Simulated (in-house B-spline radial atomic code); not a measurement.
Ionisation energies along the 21-electron series, configuration [Ar] 3d3, as differences of self-consistent energies. Dirac energy differences include first-order Breit, QED and recoil terms. NIST's values go from ground level to ground level; the uncertainty of those that are theory runs from under 0.1 % in few-electron ions to several per cent in heavy many-electron ones. Computed with a B-spline radial code for spherical atoms: Dirac-Hartree-Fock, average of the configuration, finite nuclei.

| ion | configuration after | ionisation energy (eV) | IE/(q+1)² (eV) | Breit and QED recoil part (eV) | tabulated value (eV) | computed minus tabulated (eV) |
| --- | --- | --- | --- | --- | --- | --- |
| Au58+ | [Ar] 3d2 | 5936.9 | 1.7055 | -4.015 | 5994 | -57 |
| Hg59+ | [Ar] 3d2 | 6131.0 | 1.703 | -4.2221 | 6192 | -61 |
| Tl60+ | [Ar] 3d2 | 6328.2 | 1.7007 | -4.4362 | 6392 | -64 |
| Pb61+ | [Ar] 3d2 | 6528.7 | 1.6984 | -4.6575 | 6597 | -68 |
| Bi62+ | [Ar] 3d2 | ? | ? | ? | ? | ? |
| Po63+ | [Ar] 3d2 | 6939.2 | 1.6941 | -5.122 | 7015 | -76 |
| At64+ | [Ar] 3d2 | ? | ? | ? | ? | ? |
| Rn65+ | [Ar] 3d2 | 7362.5 | 1.6902 | -5.6166 | 7450 | -88 |
| Fr66+ | [Ar] 3d2 | 7578.9 | 1.6883 | -5.8755 | 7670 | -91 |
| Ra67+ | [Ar] 3d2 | ? | ? | ? | ? | ? |
| Ac68+ | [Ar] 3d2 | 8021.5 | 1.6848 | -6.4173 | 8120 | -99 |

Q: Fill in the row of Bi62+.

A: ionisation energy (eV): 6732.3; IE/(q+1)² (eV): 1.6962; Breit and QED recoil part (eV): -4.886; tabulated value (eV): 6804; computed minus tabulated (eV): -72.

Q: Fill in the row of At64+.

A: ionisation energy (eV): 7149.2; IE/(q+1)² (eV): 1.6921; Breit and QED recoil part (eV): -5.3655; tabulated value (eV): 7230; computed minus tabulated (eV): -81.

Q: Fill in the row of Ra67+.

A: ionisation energy (eV): 7798.6; IE/(q+1)² (eV): 1.6865; Breit and QED recoil part (eV): -6.1424; tabulated value (eV): 7890; computed minus tabulated (eV): -91.

Where a p, d or f electron is removed, the computed value is a mean over both j, so part of the spin-orbit splitting enters the gap to the tabulated one, beside averaging over terms, missing correlation and the tabulated value's own uncertainty.

Run times: 22 timed runs behind this needed 0.36 to 0.84 s of wall time each (median 0.47 s), on one thread (processor not recorded).
